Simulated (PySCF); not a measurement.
Bonds: Zr1-C2, Zr1-C6, Zr1-C7, Zr1-C8, Zr1-C9, Zr1-Cl16, Zr1-Cl17, Zr1-Cl18, C2-B3, C2-C6, C2-C9, B3-O4, B3-O5, C6-C7, C7-C8, C8-C9. O4 carries H10; O5 carries H11; C6 carries H12; C7 carries H13; C8 carries H14; C9 carries H15.

Calculated, not measured (PySCF 2.14): σ from GIAO-KT2/pcSseg-1 (def2-TZVP on Zr), structure optimised with PBE0-D3(BJ)/def2-SVP. No solvent, averaged over atoms made equivalent by symmetry, fast rotation or ring inversion, one conformer, scalar relativity only through the core potential.

Shifts are taken against calculated references (same method and geometry level): TMS for ¹³C (σref 183.22) and ¹H (σref 31.18); BF3·OEt2 for ¹¹B (σref 99.90); ¹⁷O (σref 330.66) vs H2O; HCl for ³⁵Cl (σref 942.74).

```json
{"atoms": "Cl16/Cl17/Cl18", "nucleus": "³⁵Cl", "count": "3", "δ (ppm)": "?"}
{"atoms": "B3", "nucleus": "¹¹B", "count": "1", "δ (ppm)": "21.0"}
{"atoms": "O4/O5", "nucleus": "¹⁷O", "count": "2", "δ (ppm)": "122.3"}
{"atoms": "H12/H15", "nucleus": "¹H", "count": "2", "δ (ppm)": "7.00"}
{"atoms": "C2", "nucleus": "¹³C", "count": "1", "δ (ppm)": "?"}
{"atoms": "C6/C9", "nucleus": "¹³C", "count": "2", "δ (ppm)": "118.6"}
{"atoms": "H10/H11", "nucleus": "¹H", "count": "2", "δ (ppm)": "?"}
{"atoms": "H13/H14", "nucleus": "¹H", "count": "2", "δ (ppm)": "6.52"}
{"atoms": "C7/C8", "nucleus": "¹³C", "count": "2", "δ (ppm)": "115.2"}
```

Task: Complete the table.

Result: 
- C2: 115.6 ppm, carbon bonded to 2 C, B, Zr
- H10/H11: 3.27 ppm, hydrogen on an oxygen bonded to B
- Cl16/Cl17/Cl18: 501 ppm, chlorine bonded to Zr

Zr is described by an effective core potential, so it has no shielding of its own here; spin–orbit effects on the atoms bonded to it, which can be large, are absent, and the values of these neighbours are rough. OH/NH shifts are gas-phase values; hydrogen bonding in solution moves them, usually downfield. A carbon bonded to boron is broadened by the quadrupolar boron nucleus and is often missing from a measured spectrum. Shifts are as computed, not scaled to solution data. Of 1309 compounds with measured shifts, 239 miss one by over three times the rms of a fit or turn the order of signals round; such compounds aren't used in these exercises. Experimental scales use liquid or dissolved standards, which lie at an offset from isolated H2O (liquid H2O: subtract about 36 ppm).

The KT2/pcSseg-1 Zr:def2-TZVP NMR shielding run behind this (18 atoms in its input) took 2.2 min on one thread of Arm Neoverse V1, with a peak memory of 1.4 GiB. The host was shared, so the time is rough.
